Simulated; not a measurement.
Reaction (cleavage of the B–Sn bond): `C[BH][SnH2][GaH2]` + HCl → `CBCl` + `[GaH2][SnH3]`

Gas-phase electronic energies from the program, PBE0-D4/def2-TZVP geometries. CCSD(T)/CBS adds triple-zeta CCSD(T) − MP2 to the extrapolated MP2 energy (def2 sets, frozen cores). This one scheme is used for every species. DFT in def2-TZVPP. Elements past krypton have def2 core potentials. For Ga, Sn outer-core shells are correlated without core-valence functions, which leaves a few kJ/mol of doubt a bond. Scalar relativity is left out up to krypton. Each species was taken in one conformer, which may not be the lowest.

```
        level  ΔE (kJ/mol)
      PBE0-D4       -104.5
       B2PLYP       -110.4
     PBE-QIDH       -108.0
HF/def2-TZVPP       -122.1
```

Task: What does CCSD(T)/CBS give? (Estimate.)

Result: the program gave: -99.1 kJ/mol. The listed levels differ from it by -5.4, -11.3, -8.9, -23.0 kJ/mol.

Largest T1 diagnostic among the species: 0.014.

At CCSD(T), def2-SVP lies −21.0 kJ/mol from the extrapolated value and def2-TZVPP −4.5 kJ/mol. Leaving LDA and LC-ωPBE aside and taking each functional with its dispersion term where it has one, the values, not all of them listed here, spread over 18.4 kJ/mol, from B97M-V to revPBE-D4.

CCSD(T)/CBS has its own doubt, a few kJ/mol and more with outer-core shells, so smaller differences from it don't rank the levels.

Wall times of runs on species here (2 to 12 atoms): revPBE-D4/def2-TZVPP single point (4 runs), 0.2 to 9.5 s each on 2 threads, plus one NVIDIA H100 GPU for one of the runs; PBE0-D4/def2-TZVP vibrational analysis (4 runs), 1.5 s to 3.1 min each on 2 threads, plus one NVIDIA H100 GPU for one of the runs. They ran on AMD EPYC 7R13 or Arm Neoverse V2 (where recorded). Some hosts and some GPUs were shared, and the program was a development build.
